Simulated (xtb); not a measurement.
CH8FN3Si, SMILES N[Si](N)(N)CF. All values are semi-empirical tight-binding results from xtb (GFN2-xTB unless named), good for trends rather than for accurate numbers. Coordinates come from a GFN2-xTB optimisation. The structure was generated by enumeration, and PubChem lists no compound with its InChIKey, so it may never have been made. The values are those of a single conformer.

Computed properties:
```json
{
  "orbital_gap": "7.25 eV",
  "dipole_moment": "2.17 D",
  "zero_point_energy": "66.7 kcal/mol",
  "G − E(el) at 298.15 K (modified RRHO)": "45.5 kcal/mol",
  "static polarisability (D4 model)": "73.1 bohr³",
  "solvation energy, GFN2-xTB/ALPB(water)": "-9.0 kcal/mol",
  "solvation energy, GFN2-xTB/ALPB(ch2cl2)": "-6.7 kcal/mol"
}
```
